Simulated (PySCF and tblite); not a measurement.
The numbers below are computed, except where a source is named.
C₅H₂BrNO, numbered as in [CH:1]#[C:2][c:3]1[o:4][cH:5][n:6][c:7]1[Br:8].

Level: B3LYP-D3(BJ)/def2-SVP (IEF-PCM, water)//GFN2-xTB, thermal terms from GFN2-xTB, symmetry numbers and mirror pairs counted. Conformers within 2.5 kcal/mol (GFN2-xTB free energy) were kept, 3 at most. GIAO shieldings: KT3/pcSseg-1 (IEF-PCM, water). Shifts are against TMS (¹H), TMS (¹³C) at the same level. (PySCF 2.14, tblite 0.8.)

(1) Predict the averaged NMR shifts at 298.15 K.

Spin–orbit effects of the heavy atoms on shieldings are missing. At a carbon that bears Br the missing effect is some 10 ppm, beside I tens of ppm. Shifts are unscaled: against experiment ¹³C can be off by 15 ppm or more and ¹H by 0.8 ppm.

Answers

(1) ¹H: 7.84 (H5, 1H), 4.25 (H1, 1H) ppm. ¹³C: 144.2 (C5), 138.9 (C7), 129.4 (C3), 93.4 (C1), 68.1 (C2) ppm.

Run time: the calculation behind this (10 atoms in its input) needed 65 s on one thread of Arm Neoverse N1. The host was shared with other jobs, which can slow a run.
